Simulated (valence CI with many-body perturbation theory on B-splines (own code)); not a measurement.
**Db LXXII: key properties**

Calculated by configuration interaction combined with many-body perturbation theory (CI+MBPT): six valence electrons over a frozen Dirac-Fock core [Ar] 3d10, radial functions for each j: 9 s, 9 p, 8 d, 6 f, 3 g, 1 h, with the one-electron correlation potential Σ1, the two-electron term Σ2, the three-electron term Σ3, Breit, model QED; selected CI, second order for the rest, scaled by the run's own slope (own B-spline code, finite nucleus).

The last digits are not significant, and no measured levels were compared; by estimate large intervals hold to a few tenths of a per cent, small ones and those within an open d or f shell to about a per cent. Among the levels kept, up to 690 cm⁻¹ of a level comes from second order outside the variational space, and about a tenth of that is noise between levels of different J, which matters for small intervals.

Levels are named by their leading jj configuration (3d3/2^4 stands for four electrons in 3d with j = 3/2), which in mixed levels can hold well under half, so a name can repeat and another be missing.

Rates and lifetimes use the calculated energies. Strong lines usually hold to 10 to 20 %, long lifetimes can be off by a factor of two.

(1) What is the ground level?

(2) Name the longest-lived excited levels whose lifetime is computed, and their main decay.

(3) Among levels below 7672.1 × 10³ cm⁻¹, which E1 lines absorb most strongly from the ground level?

(4) What are the static dipole polarisabilities of the lowest levels?

(5) How well does LS coupling describe the low levels?

(6) Where does the other parity begin?

(7) What is the ionisation energy?

Answers

(1) (4s^2 4p1/2^2 4p3/2^2) J=2, composition 67 % 4s2 4p4 3P + 32 % 4s2 4p4 1D, g = 1.325.

(2) (4s^2 4p1/2^2 4p3/2 4d3/2) J=0 at 2221.3 × 10³ cm⁻¹ lives 9.26 s, mostly by M2 to (4s^2 4p1/2^2 4p3/2^2) J=2; (4s^2 4p1/2^2 4p3/2^2) J=0 at 118.22 × 10³ cm⁻¹ lives 87.8 ms, mostly by E2 to (4s^2 4p1/2^2 4p3/2^2) J=2; (4s^2 4p1/2^2 4p3/2 4d5/2) J=4 at 3185.3 × 10³ cm⁻¹ lives 103 ns, mostly by M1 to (4s^2 4p1/2^2 4p3/2 4d3/2) J=3.

(3) to (4s^2 4p1/2 4p3/2^2 4d3/2) J=3 at 1.322 nm, f = 0.784; to (4s^2 4p1/2 4p3/2^2 4d3/2) J=2 at 1.318 nm, f = 0.677; to (4s^2 4p1/2^2 4p3/2 4d5/2) J=3 at 2.959 nm, f = 0.491.

(4) (4s^2 4p1/2^2 4p3/2^2) J=2 0.00585; (4s^2 4p1/2^2 4p3/2^2) J=0 0.00584 bohr³, of which the core gives 0.000368.

(5) Among the lowest 20 levels the leading LS term, summed over configurations, holds 46 % on average. For single configurations the figures are 45 % in LS and 97 % in jj coupling. Terms mix most in the J = 2 level at 5507.7 × 10³ cm⁻¹, where the leading one holds 22 %.

(6) At (4s^2 4p1/2^2 4p3/2 4d3/2) J=2, 2180.4 × 10³ cm⁻¹.

(7) 5448.7 eV; NIST lists 5450 ± 60 eV (theoretical).

Time and hardware: the calculation behind this took 11 min of wall time on one thread of Intel Xeon at 2.3 GHz. The host was shared with other jobs.
